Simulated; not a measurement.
Reactions of `F[SiH](Cl)[GeH3]`.

Calculated with an electronic-structure code (gas phase, PBE0-D4/def2-TZVP geometries, no zero-point term in ΔE). CCSD(T)/CBS adds triple-zeta CCSD(T) − MP2 to the extrapolated MP2 energy (def2 sets, frozen cores). This one scheme is used for every species. No spin–orbit coupling; open shells (•) take unrestricted orbitals. For Ge outer-core shells are correlated without core-valence functions, which leaves a few kJ/mol of doubt a bond. Scalar relativity is left out up to krypton. One conformer a species, not always the lowest.

Order these by ΔE at CCSD(T)/CBS, lowest first. (Best estimate.)
A. `F[SiH](Cl)[GeH3]` + `C=N` → `C=[N][GeH3]` + `F[SiH2]Cl`
B. `F[SiH](Cl)[GeH3]` + `F[C](F)F`• → `F[Si](Cl)[GeH3]`• + `FC(F)F`
C. `F[SiH](Cl)[GeH3]` + CH₃SH → `CS[SiH](F)Cl` + GeH₄
D. `F[SiH](Cl)[GeH3]` + `[SiH3]`• → `F[Si](Cl)[GeH3]`• + SiH₄
E. `F[SiH](Cl)[GeH3]` + `[OH]`• → `F[Si](Cl)[GeH3]`• + H₂O
F. `F[SiH](Cl)[GeH3]` + `N=C=O` → `O=C=N[SiH](F)Cl` + GeH₄
G. `F[SiH](Cl)[GeH3]` + `[CH2]1[AlH][SiH2]1` → `[GeH3][Al]1[CH2][SiH2]1` + `F[SiH2]Cl`

E (-1.33 eV), F (-0.98 eV), B (-0.80 eV), C (-0.61 eV), G (-0.33 eV), D (-0.06 eV), A (+0.13 eV).

Largest T1 diagnostic: 0.018, for `N=C=O`.

Wall-clock times of runs on species here (2 to 11 atoms): PBE0-D4/def2-TZVP relaxation (18 runs), 0.8 to 82 s each; PBE0-D4/def2-TZVP vibrational analysis (17 runs), 0.8 s to 2.3 min each. They ran on 2 to 4 threads of various AMD EPYC, Arm Neoverse and Intel Xeon processors (where recorded). Some hosts were shared with other jobs. The program was a development build.
